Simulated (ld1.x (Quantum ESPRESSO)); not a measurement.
**PBE PAW dataset for vanadium (V), scalar-relativistic all-electron reference.**

```json
{"Element": "vanadium", "Generator": "ld1.x (Quantum ESPRESSO) 7.5", "Type": "PAW", "Functional": "PBE", "Relativity": "scalar-relativistic", "Frozen core": "[Ne]", "Valence charge": "13", "Reference configuration": "3s2 3p6 3d3 4s2 4p0", "Partial waves": "3s (bound): rcut 1.25, rcutus 1.45 bohr; 4s (bound): rcut 1.25, rcutus 1.45 bohr; 3p (bound): rcut 1.45, rcutus 1.60 bohr; 4p (bound, empty): rcut 1.45, rcutus 1.60 bohr; 3d (bound): rcut 1.05, rcutus 1.45 bohr; 3d channel at 2.2 Ry: rcut 1.05, rcutus 1.45 bohr", "Local potential": "all-electron potential smoothed inside 1.45 bohr (lloc = -1)", "Core correction": "Bessel-smoothed model core, default radius (core density twice the valence density)", "Augmentation charge": "PSQ, inside the norm-conserving radii"}
```

All-electron outer shells of the reference configuration (PBE, scalar-relativistic, ld1.x):

```
shell  level (eV)  outermost node (bohr)  outermost maximum (bohr)
   2s     -602.64                   0.09                      0.26
   2p     -503.16                      –                      0.21
   3s      -70.24                   0.38                      0.82
   3p      -44.04                   0.35                      0.84
   3d       -5.16                      –                      0.90
   4s       -4.70                   1.17                      2.76
   4p       -1.44                   1.30                      3.63
```

Problem. Is the overlap operator S = 1 + Σ q|β⟩⟨β| positive definite (Bessel basis up to 400 Ry)?

Solution. No: its lowest eigenvalue is -0.008, in the p channel, so the generalised eigenproblem breaks down once the basis is large enough.

Problem. Tests: 3s2 3p6 3d3 4s1 4p0; 3s2 3p6 3d3 4s0 4p0; 3s2 3p6 3d2 4s0 4p0; 3s2 3p6 3d2 4s2 4p0; 3s2 3p6 3d4 4s1 4p0; 3s2 3p6 3d2 4s2 4p1; 3s2 3p6 3d4 4s0 4p0. Which has the largest error in its energy relative to the reference configuration, and how large is it?

Solution. 3s2 3p6 3d2 4s2 4p1, with +4.5 meV (all-electron minus pseudo) on +5.78 eV.

The ghost test of this file was not conclusive. Its overlap operator is not positive definite in a basis up to 400 Ry (lowest eigenvalue s -0.0028, p -0.01), so the file is unfit for use: the generalised eigenproblem breaks down once the basis is large enough, and its test numbers describe a broken file.

Time and hardware: the run behind this took 2.7 s of wall time on one thread (processor not recorded).
